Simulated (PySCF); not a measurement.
# [ThO]2+ at several levels of theory

Computed with PySCF 2.14.0 (density fitting, no spin-orbit coupling) at the geometry relaxed with BP86:

```xyz
2
[ThO]2+ (singlet)
Th    0.0000    0.0000   -0.0940
O     0.0000    0.0000    1.6834
```

```csv
level,basis,state,HOMO (eV),gap (eV),charge on Th1 (e),population of f-type functions on Th1 (core shells left out),dipole about the centre of mass (D),largest force component (eV/Å)
BP86,"Th Stuttgart RSC 1997 with ECP60, O def2-SVP",singlet,-19.62,4.05,2.16,0.78,5.24,0.01
M06-L,the same,singlet,-19.56,4.59,2.29,0.73,5.54,0.90
PBE0,the same,singlet,-21.03,6.99,2.24,0.69,5.58,1.09
wB97X,the same,singlet,-23.38,11.78,2.22,0.70,5.77,1.32
revPBE,the same,singlet,-19.46,4.06,2.17,0.78,5.21,0.04
BP86,"Th Stuttgart RSC 1997 with ECP60, O def2-TZVP",singlet,-19.49,3.97,2.30,0.75,5.12,0.20
```

Charges are Mulliken's, which hang on the basis. The relaxation used the grid (50, 194), these runs (75, 302) or, all-electron (x2c bases, spin-free X2C Hamiltonian), (99, 590).

Task: What does BP86 with Th cc-pVDZ-X2C, O x2c-SVPall give here?

Result: state singlet, HOMO (eV) -19.49, gap (eV) 4.00, charge on Th1 (e) 2.05, population of f-type functions on Th1 (core shells left out) 0.81, dipole about the centre of mass (D) 5.33, largest force component (eV/Å) 0.09. Time: 33 s on 2 threads of Arm Neoverse V2, on a shared host, from free ions and atoms.

In the first row's basis the gap widens with exact exchange: 4.0 to 4.6 eV for BP86, revPBE, M06-L (none); 7.0 eV for PBE0 (a fixed share); 11.8 eV for wB97X (rising or full at long range).
